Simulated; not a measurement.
A set of 12 reactions (isomerisation), with CCSD(T)/CBS values in kJ/mol:

```tsv
reaction	ΔE
`CC(=N)C[SiH3]` → `CC(C)[Si]N`	-38.5
`CCNBN` → `NBCCN`	98.0
`O=C/N=C\[SiH3]` → `[SiH3]C1=NCO1`	60.8
`[SiH3][CH2][GaH2]` → `[CH3][GaH][SiH3]`	-8.6
`C1=COCCC1` → `C=CCC1CO1`	117.4
`C[SiH](C)[AlH][Cl]` → `[SiH3][AlH][CH2]CCl`	269.9
`C#COCC` → `C=C=CCO`	-64.8
`C[SiH2]SCF` → `CC(F)S[SiH3]`	33.1
`CCBO[SiH3]` → `B[SiH](C)CO`	325.9
`CCCNC` → `CC(C)(C)N`	-55.6
`S[SiH]1C=C1` → `C=C1[SiH2]S1`	-13.1
`C[SiH](F)[ZnH]` → `[F][Zn][CH2][SiH3]`	51.2
```

Program: an electronic-structure code. Geometries: PBE0-D4/def2-TZVP. ΔE: electronic, gas phase. CCSD(T)/CBS is the MP2 limit (def2-TZVPP, def2-QZVPP) plus CCSD(T) − MP2 in def2-TZVPP, frozen cores. DFT in def2-TZVPP. B3LYP here is the variant with VWN-RPA as its local correlation; programs differ in this. For Ga outer-core shells are correlated without core-valence functions, which leaves a few kJ/mol of doubt a bond. Scalar relativity is left out up to krypton. Each species was taken in one conformer, which may not be the lowest.

Q: Give the mean, mean absolute and largest difference (level minus CCSD(T)/CBS, kJ/mol) for: r2SCAN-D4, PBE0-D4, B3LYP-D4, ωB97M-V, B2PLYP, r2SCAN, PBE0, MP2/def2-TZVPP, CCSD/def2-TZVPP, CCSD(T)/def2-TZVPP, HF/def2-QZVPP, MP2/def2-QZVPP, MP2/CBS(def2), CCSD/CBS(def2). (Estimate.)

A: the program gave:
```
             level  mean  mean absolute  largest
         r2SCAN-D4   1.4            5.0     12.0
           PBE0-D4  -0.6            6.2     14.7
          B3LYP-D4   2.8            6.3     17.3
           ωB97M-V   1.9            2.7     13.8
            B2PLYP   3.4            4.9      9.2
            r2SCAN   1.4            5.0     12.3
              PBE0  -0.4            6.4     14.4
    MP2/def2-TZVPP   2.1            4.5     11.9
   CCSD/def2-TZVPP   1.8            2.2      4.8
CCSD(T)/def2-TZVPP   0.5            1.5      3.9
     HF/def2-QZVPP  12.3           12.5     29.5
    MP2/def2-QZVPP   1.8            5.0     12.1
     MP2/CBS(def2)   1.6            5.2     11.0
    CCSD/CBS(def2)   1.3            1.4      4.5
```

The largest T1 diagnostic in the set is 0.017, for `O=C/N=C\[SiH3]` (customary mark 0.02).

CCSD(T)/CBS is a level of theory with its own doubt, and the functionals carry their triple-zeta basis error, so these figures describe this set and don't rank the functionals.

Wall times of runs on species here (8 to 16 atoms): PBE0-D4/def2-TZVPP single point (24 runs), 1.4 to 6.5 s each; B3LYP-D4/def2-TZVPP single point (24 runs), 2.3 to 11 s each; B97M-V/def2-TZVPP single point (12 runs), 3.1 to 16 s each; PBE0-D4/def2-TZVP relaxation (24 runs), 14 to 96 s each; MP2/def2-QZVPP single point (22 runs), 12 to 54 s each; CCSD(T)/def2-TZVPP single point (22 runs), 32 s to 14 min each. They ran on 2 to 4 threads of various AMD EPYC, Arm Neoverse and Intel Xeon processors (where recorded). Some hosts were shared, so the times are rough. The program was a development build.
